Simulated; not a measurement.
Consider the substitution at a C–Ga bond: `C[CH](C)[Ga]([CH3])[Cl]` + `[OH][GaH][Cl]` → `CC(C)[O][GaH][Cl]` + `[CH3][GaH][Cl]`.

Gas-phase electronic energies from the program, PBE0-D4/def2-TZVP geometries. CCSD(T)/CBS adds triple-zeta CCSD(T) − MP2 to the extrapolated MP2 energy (def2 sets, frozen cores). DFT in def2-TZVPP. B3LYP here is the variant with VWN-RPA as its local correlation; programs differ in this. For Ga outer-core shells are correlated without core-valence functions, which leaves a few kJ/mol of doubt a bond. Scalar relativity is left out up to krypton. One conformer a species, not always the lowest.

CCSD(T)/CBS gives +59.0 kJ/mol.

**Question.** Another level gave +48.4 kJ/mol. Which?
A. HF/def2-TZVPP
B. PBE0/def2-TZVPP
C. MP2/def2-TZVPP
D. B3LYP/def2-TZVPP

**Answer.** D. B3LYP 48.4, PBE0 52.5, HF/def2-TZVPP 36.4, MP2/def2-TZVPP 62.7 kJ/mol.

Largest T1 diagnostic among the species: 0.013.

In def2-TZVPP, CCSD(T) changes the Hartree–Fock value by +16.8 kJ/mol (the triples alone add +0.7 kJ/mol) and MP2 changes it by +26.3 kJ/mol.

CCSD(T)/CBS has its own doubt, a few kJ/mol and more with outer-core shells, so smaller differences from it don't rank the levels.

Wall times of runs on species here: PBE0-D4/def2-TZVP vibrational analysis (3 runs), 43 s to 2 min each. They ran on 2 to 3 threads (processor not recorded), plus one NVIDIA H100 GPU for one of the runs. Some shared GPUs; development build.
